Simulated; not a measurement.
Pa, configuration [Rn] 5f2 7s2 7f1 (not the ground configuration). Calculated with a radial shooting solver on a logarithmic mesh with Libxc functionals: scalar-relativistic Kohn-Sham, PBEsol, spin-unpolarised, spherical densities, finite nucleus; Fermi nuclear charge, rms radius 5.6995 fm.

Normalised radial functions P(r) = r R(r), r in bohr:

r	5d	6p
0.001427	0.0001	0.0036
0.002078	0.0002	0.0065
0.003051	0.0005	0.0119
0.004444	0.0012	0.0213
0.006524	0.0034	0.0375
0.009502	0.0089	0.0628
0.01395	0.0230	0.0994
0.02032	0.0558	0.1392
0.02983	0.1266	0.1601
0.04345	0.2493	0.1170
0.06379	0.4075	-0.0257
0.0929	0.4685	-0.1926
0.1364	0.2093	-0.1690
0.1986	-0.3642	0.1364
0.2916	-0.6701	0.3001
0.4248	-0.0637	-0.1013
0.6236	0.9510	-0.4653
0.9083	1.1844	0.0052
1.333	0.6376	0.7444
1.942	0.1663	0.8083
2.851	0.0172	0.3829
4.153	0.0006	0.0868
6.097	0.0000	0.0071
8.88	0.0000	0.0002
13.04	0.0000	0.0000
18.99	0.0000	0.0000
27.88	0.0000	0.0000
40.6	0.0000	0.0000
59.61	0.0000	0.0000
86.82	0.0000	0.0000

5d: eigenvalue -99.115 eV, 2 radial nodes at r = 0.158, 0.435 bohr, <r> = 0.907 bohr, 90 % of the charge inside 1.32 bohr. 6p: eigenvalue -28.346 eV, 4 radial nodes at r = 0.0604, 0.172, 0.397, 0.906 bohr, <r> = 1.85 bohr, 90 % of the charge inside 2.66 bohr.

Run time: the calculation behind this took 0.27 s of wall time on one thread (processor not recorded).
